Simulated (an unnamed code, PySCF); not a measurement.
Another site gives an ion 1.90 eV lower (`C=CC#[NH+]`) at the level frozen-core CCSD(T)/cc-pVTZ // r2SCAN-D4/def2-TZVP (unnamed code).

Delta-SCF ions had no search for a lower state. Excitations are Tamm–Dancoff values on a coarser integration grid. The basis has no diffuse functions, so Rydberg states are missing or too high.

Species: C₃H₄N, SMILES `C[CH+]C#N` (not the most basic site) (charge 1, multiplicity 1).

**Question.** What vertical electron affinity (Delta-SCF), S1–T1 gap (TDA), T1 excitation (TDA), vertical ionisation energy (Delta-SCF), HOMO–LUMO gap, brightest of the four lowest singlets (TDA), HOMO and S1 excitation (TDA) does r2SCAN-D4/def2-TZVP run with PySCF give?

**Answer.** 
```yaml
vertical electron affinity (Delta-SCF): 9.09 eV
S1–T1 gap (TDA): 0.52 eV
T1 excitation (TDA): 2.77 eV
vertical ionisation energy (Delta-SCF): 18.87 eV
HOMO–LUMO gap: 3.25 eV
brightest of the four lowest singlets (TDA): 5.83 eV
HOMO: -15.35 eV
S1 excitation (TDA): 3.29 eV
```
